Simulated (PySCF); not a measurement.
Circular dichroism: `C([C@@H]1[C@H](F)[C@@H]1Br)(Cl)Cl`, C₄H₄BrCl₂F

Cartesian coordinates in Å; atom numbers follow the order of the lines, from 1:
```xyz
12

F     1.034   -1.523   -0.898
C     0.823   -0.195   -1.035
C     1.112    0.696    0.133
Br    1.823   -0.059    1.743
C    -0.317    0.422   -0.268
C    -1.185   -0.457    0.582
Cl   -2.534   -1.084   -0.396
Cl   -1.830    0.479    1.956
H     1.052    0.122   -2.046
H     1.526    1.678   -0.047
H    -0.857    1.235   -0.739
H    -0.647   -1.316    0.989
```

Computed, not measured: TDDFT CAM-B3LYP/def2-SVPD circular dichroism and optical rotation, one conformer, gas phase in PySCF 2.14.0. Geometry: GFN2-xTB.

The molecule is flexible and this is one conformer; a measurement averages over conformers. The calculation is non-relativistic, which matters for the atoms heavier than Zn.

Q: What are the CIP labels of the stereocentres?

A: C2 S, C3 R, C5 S.

Q: List the lowest 8 singlet excitations with oscillator and rotatory strengths.

A: Rotatory strengths R in 10⁻⁴⁰ esu² cm², velocity form and length form (origin at the centre of mass); f in length form.
```
state  E (eV)  λ (nm)      f  R (velocity)  R (length)                                  main
    1    5.77     215  0.002          +1.3        +1.4                        HOMO→LUMO 0.87
    2    6.07     204  0.003          -1.6        -0.9                      HOMO−1→LUMO 0.85
    3    6.97     178  0.014          +0.2        +0.6  HOMO−2→LUMO+1 0.39, HOMO−2→LUMO 0.21
    4    7.06     176  0.001          +2.2        +1.5  HOMO−3→LUMO+1 0.40, HOMO−3→LUMO 0.18
    5    7.18     173  0.009         +17.2       +18.3  HOMO→LUMO+1 0.23, HOMO−1→LUMO+1 0.12
    6    7.33     169  0.008          -7.5        -9.1  HOMO→LUMO+1 0.22, HOMO−2→LUMO+1 0.09
    7    7.50     165  0.014          -3.3        -3.1  HOMO−6→LUMO 0.17, HOMO−4→LUMO+1 0.12
    8    7.52     165  0.025          +2.3        +2.0  HOMO−2→LUMO+3 0.26, HOMO→LUMO+2 0.17
```

Among the states computed, the strongest CD band (largest |R|) is state 5. The largest dissymmetry factor in size, g = 4R/(D+G), with D and G the electric and magnetic dipole strengths, is +0.023 for state 5 (velocity form, f = 0.008), among bands with |R| over 0.5. The mirror image has the same energies and oscillator strengths and all R with the opposite sign.

Run time: the PySCF run behind this (12 atoms in its input) took 2.2 min of wall time on one thread of Arm Neoverse V2, with a peak memory of 1.2 GiB. The host was shared, so the time is rough.
